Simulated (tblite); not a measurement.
C$_{4}$H$_{14}$Al$_{2}$O$_{2}$, singlet, at a GFN2-xTB geometry (such geometries of metal compounds can be far from the true shape); tblite with GFN1-xTB.

tblite was given this input:
```
$ tblite run mol.xyz --method gfn1 --charge 0 --spin 0 --guess eeq --json tblite.json --no-restart

# file mol.xyz
22

Al     1.39945989     0.03024722    -0.00093552
Al    -1.39945989    -0.03024722     0.00093552
O     -0.02594587     1.20046310     0.00049791
H     -0.04655351     2.15390639    -0.00009484
C      2.32675737     0.04789795     1.76131640
H      2.99709786    -0.81021845     1.85383065
H      1.68453308     0.03902273     2.64616284
H      2.96914623     0.92740210     1.85077888
C      2.32429823     0.05262761    -1.76442556
H      3.00396762    -0.79830224    -1.85477182
H      2.95681205     0.93890324    -1.85781076
H      1.68110833     0.03372054    -2.64841273
O      0.02594587    -1.20046310    -0.00049791
H      0.04655351    -2.15390639     0.00009484
C     -2.32429823    -0.05262761     1.76442556
H     -2.95681205    -0.93890324     1.85781076
H     -3.00396762     0.79830224     1.85477182
H     -1.68110833    -0.03372054     2.64841273
C     -2.32675737    -0.04789795    -1.76131640
H     -2.96914623    -0.92740210    -1.85077888
H     -1.68453308    -0.03902273    -2.64616284
H     -2.99709786     0.81021845    -1.85383065
```

What the program printed (banner, timings and long lists left out):

```
xTB calculator
 | screened Coulomb repulsion
 | Coulomb electrostatics
 |  * isotropic Klopman-Ohno-Mataga-Nishimoto electrostatics
 |  * onsite third-order electrostatics
 | DFT-D3(BJ) dispersion correction

halogen bonding energy    0.0000000000000E+00 Eh
repulsion energy          2.7433009727569E-01 Eh
dispersion energy        -8.9090996325058E-03 Eh
number of electrons       4.8000000000000E+01 e
integral cutoff           4.0000000000000E+01 bohr

------------------------------------------------------------
  cycle        total energy    energy error   density error
------------------------------------------------------------
      1     -28.12491846328  -2.8390339E+01   5.0862279E-01
      2     -28.12977253117  -4.8540679E-03   3.0526029E-01
      3     -28.13062264801  -8.5011684E-04   1.9111961E-02
      4     -28.13084493693  -2.2228891E-04   4.0626613E-03
      5     -28.13087086378  -2.5926855E-05   4.5357993E-04
      6     -28.13087115596  -2.9217822E-07   1.6803996E-04
      7     -28.13087119313  -3.7169194E-08   1.5983786E-05
------------------------------------------------------------

electronic energy        -2.8396292190774E+01 Eh
total energy             -2.8130871193131E+01 Eh

Post processing:
 | Mayer-Wiberg bond orders

[Info] JSON dump of results written to 'tblite.json'
```
